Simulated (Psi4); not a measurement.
disulfane (H2S2), singlet, geometry from GFN2-xTB. Base run: HF/6-311++G** (Psi4 1.11).

Psi4 was given this input:
```
memory 2 GB

molecule {
0 1
S    -0.89880885    0.02604772    0.48959929
S     0.89707958    0.07839641   -0.48718121
H    -1.52188329   -0.85435140   -0.30564322
H     1.54955162   -0.81675470    0.26695388
}

set {
  basis 6-311++g**
}

energy('scf')
print_variables()
```

Each row names what was changed in the base input (with any setting that the change needs).

```csv
change,ΔE vs base (µEh),basis functions,orbitals kept,dipole (D),SCF cycles
base,0.0,74,74,1.47,7
s_tolerance = 1e-3 (with s_orthogonalization canonical),0.0,74,74,1.47,7
puream = off,-376,76,76,1.47,7
s_tolerance = 1e-6 (with s_orthogonalization canonical),0.0,74,74,1.47,7
s_orthogonalization = symmetric,0.0,74,74,1.47,7
s_orthogonalization = partialcholesky,0.0,74,74,1.47,7
s_tolerance = 1e-2 (with s_orthogonalization canonical),714,74,71,1.49,7
s_tolerance = 1e-4 (with s_orthogonalization canonical),0.0,74,74,1.47,7
s_tolerance = 1e-5 (with s_orthogonalization canonical),0.0,74,74,1.47,7
```
